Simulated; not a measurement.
The gradient vanishes at this geometry of GaH4.

```xyz
5

Ga     0.0000     0.0000     0.0000
H      1.6394     0.0000     0.0000
H      0.0000     1.6394     0.0000
H     -1.6394     0.0000     0.0000
H      0.0000    -1.6394     0.0000
```
Charge 0, spin multiplicity 2.

Task: Is this stationary point a minimum or a saddle point for PBE/def2-TZVP, unrestricted as run? Give the evidence from the Hessian.

Result: First-order saddle, 843i cm⁻¹. Harmonic wavenumbers (cm⁻¹): 843i, 341, 341, 658, 920, 1238, 1642, 1642, 1704. The lowest imaginary mode moves mainly H2, H3, H4, H5. Stepping along it and relaxing lowers the energy by 11.3 kcal/mol: the bonds are kept, in a shape that is four-coordinate with largest angles of 140° and 140° (that point against this one: sorted bond angles differing by up to 40°), and the point group is then D2d (saddle of order 2, 116i, 116i cm⁻¹). Further pushes lead 18.9 kcal/mol lower still, to a minimum (lost two Ga–H; formed H–H, giving a complex of bent GaH2 with H2 (bonds: 2 Ga–H, 1 H–H); the H2 unit (H–H 0.77 Å) sits loosely side-on at Ga; Cs). At the final point <S²> = 0.75.
